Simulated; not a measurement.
The numbers below are computed, except where a source is named.
Species: Cf26+. Configuration: [Xe] 4f14 5d4 (the NIST ground configuration).

Level of theory: non-relativistic Kohn-Sham, TPSS, spin-polarised, spherical densities, point nucleus; open shells are filled with parallel spins first (spin-orbit coupling, left out, can overturn this in heavy ions); meta-GGA in the generalised Kohn-Sham scheme; relativity is left out, which matters for an element this heavy (a radial shooting solver on a logarithmic mesh with Libxc functionals).

Energy parts (hartree):
part                       energy
total                 -29559.3986
kinetic                29554.9362
electron-nucleus      -68303.3494
Hartree                 9643.9218
exchange-correlation    -454.9072

Orbitals (lengths in bohr, moments of r in powers of bohr; <r^-3> diverges for s and p1/2; r(90%) holds 90 % of the orbital's charge):
| orbital | occ. | eigenvalue (hartree) | <r^4> | <r^-3> | <r> | r(90%) |
|---|---|---|---|---|---|---|
| 1s up | 1 | -4236.666 | 2.538e-07 | - | 0.01542 | 0.0274 |
| 1s down | 1 | -4236.666 | 2.538e-07 | - | 0.01542 | 0.0274 |
| 2s up | 1 | -764.8381 | 0.00003929 | - | 0.06438 | 0.0985 |
| 2s down | 1 | -764.7829 | 0.00003929 | - | 0.06438 | 0.0985 |
| 2p up | 3 | -742.1968 | 0.00002428 | 34270 | 0.05426 | 0.0874 |
| 2p down | 3 | -742.1555 | 0.00002428 | 34270 | 0.05426 | 0.0874 |
| 3s up | 1 | -215.0216 | 0.001234 | - | 0.1594 | 0.232 |
| 3s down | 1 | -215.0019 | 0.001234 | - | 0.1593 | 0.232 |
| 3p up | 3 | -203.8469 | 0.001064 | 7880 | 0.1509 | 0.224 |
| 3p down | 3 | -203.8266 | 0.001063 | 7881 | 0.1509 | 0.224 |
| 3d up | 5 | -183.0762 | 0.0006689 | 1445 | 0.1304 | 0.200 |
| 3d down | 5 | -183.0379 | 0.0006689 | 1445 | 0.1304 | 0.200 |
| 4s up | 1 | -73.60573 | 0.02221 | - | 0.3344 | 0.475 |
| 4s down | 1 | -73.58302 | 0.02216 | - | 0.3344 | 0.474 |
| 4p up | 3 | -68.31458 | 0.02244 | 2128 | 0.3325 | 0.477 |
| 4p down | 3 | -68.28471 | 0.02238 | 2126 | 0.3325 | 0.477 |
| 4d up | 5 | -58.46042 | 0.02224 | 362.9 | 0.3257 | 0.478 |
| 4d down | 5 | -58.41465 | 0.02217 | 362.7 | 0.3256 | 0.478 |
| 4f up | 7 | -44.77316 | 0.01983 | 97.76 | 0.3062 | 0.467 |
| 4f down | 7 | -44.72086 | 0.01969 | 97.86 | 0.3060 | 0.466 |
| 5s up | 1 | -33.08456 | 0.2806 | - | 0.6409 | 0.890 |
| 5s down | 1 | -32.81356 | 0.2807 | - | 0.6404 | 0.890 |
| 5p up | 3 | -30.79601 | 0.3093 | 638.8 | 0.6543 | 0.914 |
| 5p down | 3 | -30.52469 | 0.3101 | 641.5 | 0.6541 | 0.914 |
| 5d up | 4 | -26.65613 | 0.3775 | 102.7 | 0.6822 | 0.964 |
| 5d down | 0 | -26.38932 | 0.3804 | 102.9 | 0.6828 | 0.966 |

The highest occupied level is 5d up at -725.35 eV. The spin density at the nucleus is -6.092 e/bohr^3 (1s -0.039, 2s -2.358, 3s -2.034, 4s 2.084, 5s -3.744). The density falls to 0.001 e/bohr^3 at r = 1.57 bohr. Summed over all electrons, <r^2> = 10.04 bohr^2, which gives a Langevin (diamagnetic) susceptibility term of -7.95 x 10^-6 cm^3/mol.

Cost: the calculation behind this took 0.18 s (wall time) on one thread (processor not recorded).
